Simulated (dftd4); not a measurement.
C2H3O2, charge -1, singlet, geometry from GFN2-xTB (a state made from the parent by changing its charge); D4 for r2scan run with dftd4.

dftd4 was given this input:
```
$ dftd4 mol.xyz --func r2scan --charge -1 --json dftd4.json --noedisp

# file mol.xyz
7

C     -1.34062645    -0.25966587    -0.01125242
C      0.21626183     0.03938918    -0.00046918
O      0.95675427    -0.95319656    -0.04878472
O      0.52496979     1.23833985     0.06043305
H     -1.75985557     0.00983710     0.95822432
H     -1.52384791    -1.31573598    -0.20416257
H     -1.82390135     0.34641276    -0.77691885
```

**Question.** Write the output that dftd4 gives for this input, abridged.

**Answer.** 
```
                    ____  _____ _____     ____  _  _
      -------------|  _ \|  ___|_   _|---|  _ \| || |------------
     |             | | | | |_    | | ___ | | | | || |_           |
     |             | |_| |  _|   | ||___|| |_| |__   _|          |
     |             |____/|_|     |_|     |____/   |_|            |
     |             ===================================           |
     |            E. Caldeweyher, S. Ehlert & S. Grimme          |
     |          Mulliken Center for Theoretical Chemistry        |
     |                    University of Bonn                     |
      -----------------------------------------------------------

Rational (Becke-Johnson) damping: r2scan-D4-ATM
---------------------
  s6         1.0000
  s8         0.6019
  s9         1.0000
  a1         0.5156
  a2         5.7734
 alp        16.0000
--------------------

Dispersion energy:      -1.0254598607938E-03 Eh

[Info] JSON dump of results written to 'dftd4.json'
```
